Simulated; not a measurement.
Ionisation ladder of beryllium, from Be to Be3+. Each ion is in the ground configuration listed by NIST, and IE = E(next ion) - E(this ion), with E = 0 for the bare nucleus. All-electron calculation, scalar-relativistic Kohn-Sham, r2SCAN, spin-polarised, spherical densities, finite nucleus; open shells are filled with parallel spins first; meta-GGA in the generalised Kohn-Sham scheme; Fermi nuclear charge, rms radius 2.519 fm. Program: a radial shooting solver on a logarithmic mesh with Libxc functionals.

\begin{tabular}{lrrrrrrrrr}
species & configuration & E (hartree) & IE, Delta-SCF (eV) & -e(HOMO) (eV) & HOMO & <r> HOMO (bohr) & IE, NIST (eV) & kind & error (eV) \\ \hline
Be & [He] 2s2 & -14.65204 & 8.792 & 5.747 & 2s & 2.62 & 9.323 & exp. & -0.531 \\
Be+ & [He] 2s1 & -14.32894 & 18.194 & 14.621 & 2s up & 2.26 & 18.211 & exp. & -0.018 \\
Be2+ & [He] & -13.66034 & 153.97 & 134.55 & 1s & 0.415 & 153.90 & theory & +0.1 \\
Be3+ & 1s1 & -8.00191 & 217.74 & 195.27 & 1s up & 0.376 & 217.72 & theory & 0.0 \\
\end{tabular}

Reference values: NIST Atomic Spectra Database (exp. = measured, semi-emp. = semi-empirical, theory = theoretical value adopted there). The ionisation energy per charge of the ion left behind rises most, in proportion, at Be2+ ([He]), from 9.097 to 51.325 eV.

Timing: 4 timed runs behind this took 0.05 to 5.3 s of wall time each, on one thread (processor not recorded).
